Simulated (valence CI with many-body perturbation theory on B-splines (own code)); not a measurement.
Bh⁷⁴⁺: electric-dipole lines

Level of theory: relativistic CI+MBPT: five valence electrons over a frozen Dirac-Fock core [Ar] 3d10, radial functions for each j: 9 s, 9 p, 8 d, 6 f, 3 g, 1 h, with the one-electron correlation potential Σ1 (screened to all orders), the two-electron term Σ2, the three-electron term Σ3, Breit, model QED; selected single and double excitations, second order for the rest (own B-spline code, finite nucleus).

The last digits are not significant, and no measured levels were compared; by estimate large intervals hold to a few tenths of a per cent, small ones and those within an open d or f shell to about a per cent. Among the levels kept, up to 560 cm⁻¹ of a level comes from second order outside the variational space, and about a tenth of that is noise between levels of different J, which matters for small intervals.

Lines 51 to 100 of 238 in falling wavelength, among levels below 108.27 Ry, chosen from the strongest by gf and those to the six lowest levels. Wavelengths and rates use the calculated energies. Electric multipoles are in the length gauge, E1 and E2 with the static RPA response of the core. Weak lines are less certain than strong ones. Lines between different terms over intervals too small for the method are left out, as are lines whose strength nearly cancels. Where a level lies close to another of its J and parity, the split of strength between their lines is uncertain. The highest levels of a list are the least certain.

Levels are named by their leading jj configuration (3d3/2^4 stands for four electrons in 3d with j = 3/2), which in mixed levels can hold well under half, so a name can repeat and another be missing. Letters in brackets count levels of one name in rising energy.

| λ vac (Å) | Upper | Lower | A (s⁻¹) | log gf | Branch % |
| --- | --- | --- | --- | --- | --- |
| 49.78 | (4s 4p1/2^2 4d3/2^2) J=3/2 | (4s 4p1/2^2 4p3/2 4d3/2) J=5/2 [b] | 6.45e+10 | -1.02 | 26.2 |
| 49.44 | (4s^2 4p1/2 4d3/2^2) J=5/2 | (4s^2 4p1/2 4p3/2 4d3/2) J=5/2 [b] | 2.11e+10 | -1.33 | 0.2 |
| 47.59 | (4s^2 4p1/2 4p3/2 4d3/2) J=5/2 [a] | (4s^2 4p1/2^2 4f5/2) J=5/2 | 1.30e+10 | -1.58 | 25.1 |
| 47.26 | (4s^2 4p1/2 4p3/2 4d3/2) J=3/2 [a] | (4s^2 4p1/2^2 4f5/2) J=5/2 | 1.21e+10 | -1.79 | 0.8 |
| 46.60 | (4s^2 4p1/2 4d3/2 4d5/2) J=3/2 [a] | (4s^2 4p1/2 4p3/2 4d5/2) J=5/2 [b] | 2.17e+10 | -1.55 | 1.0 |
| 45.96 | (4s^2 4p1/2 4p3/2 4d3/2) J=7/2 | (4s^2 4p1/2^2 4f5/2) J=5/2 | 6.60e+09 | -1.78 | 47.2 |
| 45.72 | (4s^2 4p1/2 4p3/2 4d3/2) J=5/2 [a] | (4s^2 4p1/2 4p3/2^2) J=5/2 | 2.83e+10 | -1.27 | 54.5 |
| 45.48 | (4s^2 4p1/2 4d3/2 4d5/2) J=7/2 [a] | (4s^2 4p1/2 4p3/2 4d5/2) J=5/2 [a] | 1.97e+10 | -1.31 | 2.1 |
| 45.47 | (4s 4p1/2^2 4p3/2 4d3/2) J=3/2 [b] | (4s 4p1/2^2 4p3/2^2) J=3/2 | 5.90e+10 | -1.14 | 0.7 |
| 45.42 | (4s^2 4p1/2 4p3/2 4d3/2) J=3/2 [a] | (4s^2 4p1/2 4p3/2^2) J=5/2 | 3.09e+10 | -1.42 | 2.1 |
| 45.21 | (4s 4p1/2^2 4p3/2 4d3/2) J=3/2 [b] | (4s 4p1/2^2 4p3/2^2) J=1/2 | 2.27e+10 | -1.56 | 0.3 |
| 45.03 | (4s 4p1/2^2 4p3/2 4d3/2) J=5/2 [a] | (4s 4p1/2^2 4p3/2^2) J=5/2 | 3.40e+10 | -1.21 | 17.3 |
| 44.90 | (4s 4p1/2^2 4p3/2 4d3/2) J=3/2 [a] | (4s 4p1/2^2 4p3/2^2) J=5/2 | 7.24e+10 | -1.06 | 10.0 |
| 44.89 | (4s^2 4p1/2 4p3/2 4d3/2) J=5/2 [a] | (4s^2 4p1/2 4p3/2^2) J=3/2 | 1.01e+08 | -3.74 | 0.2 |
| 44.78 | (4s^2 4p1/2 4d3/2^2) J=1/2 | (4s^2 4p1/2 4p3/2 4d3/2) J=1/2 [b] | 4.89e+10 | -1.53 | 0.2 |
| 44.59 | (4s^2 4p1/2 4p3/2 4d3/2) J=3/2 [a] | (4s^2 4p1/2 4p3/2^2) J=3/2 | 2.41e+10 | -1.54 | 1.7 |
| 44.59 | (4s^2 4p1/2 4p3/2 4d3/2) J=1/2 [a] | (4s^2 4p1/2 4p3/2^2) J=3/2 | 2.89e+10 | -1.76 | 57.6 |
| 44.54 | (4s^2 4p1/2 4d3/2 4d5/2) J=7/2 [a] | (4s^2 4p1/2 4p3/2 4d5/2) J=9/2 | 1.93e+10 | -1.34 | 2.0 |
| 44.51 | (4s^2 4p1/2^2 4d3/2) J=3/2 | (4s^2 4p1/2^2 4p3/2) J=3/2 | 6.90e+10 | -1.09 | 100.0 |
| 44.22 | (4s 4p1/2^2 4d3/2^2) J=3/2 | (4s 4p1/2^2 4p3/2 4d3/2) J=3/2 [a] | 5.80e+10 | -1.17 | 23.6 |
| 44.21 | (4s^2 4p1/2 4p3/2 4d3/2) J=7/2 | (4s^2 4p1/2 4p3/2^2) J=5/2 | 6.94e+09 | -1.79 | 49.6 |
| 44.11 | (4s^2 4p1/2 4p3/2 4f5/2) J=7/2 [a] | (4s^2 4p1/2 4p3/2 4d5/2) J=7/2 [b] | 2.13e+10 | -1.30 | 0.6 |
| 44.05 | (4s 4p1/2^2 4p3/2 4d3/2) J=1/2 [b] | (4s 4p1/2^2 4p3/2^2) J=3/2 | 5.44e+10 | -1.50 | 0.4 |
| 43.96 | (4s^2 4p1/2 4d3/2 4d5/2) J=9/2 | (4s^2 4p1/2 4p3/2 4d5/2) J=9/2 | 6.98e+10 | -0.69 | 16.2 |
| 43.73 | (4s^2 4p1/2 4d3/2^2) J=5/2 | (4s^2 4p1/2 4p3/2 4d3/2) J=3/2 [a] | 2.92e+10 | -1.30 | 0.3 |
| 43.55 | (4s 4p1/2^2 4p3/2 4d3/2) J=7/2 | (4s 4p1/2^2 4p3/2^2) J=5/2 | 1.95e+10 | -1.35 | 9.9 |
| 43.46 | (4s^2 4p1/2 4d3/2^2) J=5/2 | (4s^2 4p1/2 4p3/2 4d3/2) J=5/2 [a] | 4.02e+10 | -1.17 | 0.4 |
| 43.43 | (4s^2 4p1/2 4d3/2^2) J=3/2 | (4s^2 4p1/2 4p3/2 4d3/2) J=3/2 [b] | 2.47e+10 | -1.55 | 0.0 |
| 43.29 | (4s^2 4p1/2 4p3/2^2) J=3/2 | (4s^2 4p1/2^2 4d5/2) J=5/2 | 6.90e+06 | -5.11 | 0.2 |
| 43.02 | (4s^2 4p1/2 4d3/2 4d5/2) J=7/2 [a] | (4s^2 4p1/2 4p3/2 4d5/2) J=7/2 [a] | 1.34e+10 | -1.53 | 1.4 |
| 42.78 | (4s^2 4p1/2 4d3/2^2) J=3/2 | (4s^2 4p1/2 4p3/2 4d3/2) J=5/2 [b] | 3.67e+10 | -1.40 | 0.1 |
| 42.54 | (4s^2 4p1/2 4p3/2^2) J=5/2 | (4s^2 4p1/2^2 4d5/2) J=5/2 | 6.19e+09 | -2.00 | 1.8 |
| 42.02 | (4s^2 4p1/2 4p3/2 4d3/2) J=5/2 [b] | (4s^2 4p1/2^2 4f5/2) J=5/2 | 3.16e+09 | -2.30 | 0.0 |
| 41.41 | (4s^2 4p1/2 4p3/2 4d3/2) J=3/2 [b] | (4s^2 4p1/2^2 4f5/2) J=5/2 | 1.64e+09 | -2.77 | 0.0 |
| 41.04 | (4s^2 4p1/2^2 4f5/2) J=5/2 | (4s^2 4p1/2^2 4d5/2) J=5/2 | 2.01e+10 | -1.52 | 2.1 |
| 40.56 | (4s^2 4p1/2 4p3/2 4d3/2) J=5/2 [b] | (4s^2 4p1/2 4p3/2^2) J=5/2 | 5.08e+09 | -2.12 | 0.0 |
| 39.99 | (4s^2 4p1/2 4p3/2 4d3/2) J=3/2 [b] | (4s^2 4p1/2 4p3/2^2) J=5/2 | 6.29e+09 | -2.22 | 0.0 |
| 39.90 | (4s^2 4p1/2 4p3/2 4d3/2) J=5/2 [b] | (4s^2 4p1/2 4p3/2^2) J=3/2 | 9.86e+09 | -1.85 | 0.0 |
| 39.35 | (4s^2 4p1/2 4p3/2 4d3/2) J=3/2 [b] | (4s^2 4p1/2 4p3/2^2) J=3/2 | 3.24e+09 | -2.52 | 0.0 |
| 39.21 | (4s^2 4p1/2 4p3/2 4f5/2) J=7/2 [b] | (4s^2 4p1/2 4p3/2 4d5/2) J=7/2 [a] | 3.35e+10 | -1.21 | 0.2 |
| 39.21 | (4s^2 4p1/2 4p3/2 4d3/2) J=1/2 [b] | (4s^2 4p1/2 4p3/2^2) J=3/2 | 5.51e+10 | -1.60 | 0.2 |
| 35.83 | (4s^2 4p1/2^2 4f7/2) J=7/2 | (4s^2 4p1/2^2 4d5/2) J=5/2 | 6.35e+11 | -0.01 | 99.9 |
| 31.32 | (4s^2 4p1/2 4p3/2 4d5/2) J=7/2 [a] | (4s^2 4p1/2^2 4f5/2) J=5/2 | 9.90e+08 | -2.93 | 17.9 |
| 30.50 | (4s^2 4p1/2 4p3/2 4d5/2) J=7/2 [a] | (4s^2 4p1/2 4p3/2^2) J=5/2 | 2.71e+09 | -2.52 | 49.0 |
| 30.41 | (4s 4p1/2^2 4p3/2 4d5/2) J=3/2 [a] | (4s 4p1/2^2 4p3/2^2) J=3/2 | 6.54e+11 | -0.44 | 19.8 |
| 30.37 | (4s^2 4p1/2 4p3/2 4d5/2) J=3/2 [a] | (4s^2 4p1/2^2 4f5/2) J=5/2 | 3.61e+10 | -1.70 | 2.9 |
| 30.29 | (4s 4p1/2^2 4p3/2 4d5/2) J=3/2 [a] | (4s 4p1/2^2 4p3/2^2) J=1/2 | 1.61e+11 | -1.05 | 4.9 |
| 30.13 | (4s^2 4p1/2 4p3/2 4d5/2) J=5/2 [a] | (4s^2 4p1/2^2 4f5/2) J=5/2 | 2.31e+11 | -0.72 | 19.9 |
| 30.04 | (4s^2 4p1/2 4p3/2 4f5/2) J=3/2 [a] | (4s^2 4p1/2 4p3/2 4d3/2) J=3/2 [b] | 8.80e+10 | -1.32 | 5.6 |
| 29.93 | (4s^2 4p1/2 4d3/2 4d5/2) J=7/2 [a] | (4s^2 4p1/2 4p3/2 4d3/2) J=7/2 | 4.07e+11 | -0.36 | 42.5 |

(1) How does gf follow from A for the line at 43.46 Å?

Answers

(1) gf = 1.4992 × (2J+1)_upper × A / σ², with σ = 2301069 cm⁻¹ and 2J+1 = 6: gf = 0.0683.

Timing: the run behind this took 5.8 min (wall time) on one thread of AMD EPYC 7R43 (Zen 3). The host was shared, so the time is rough.
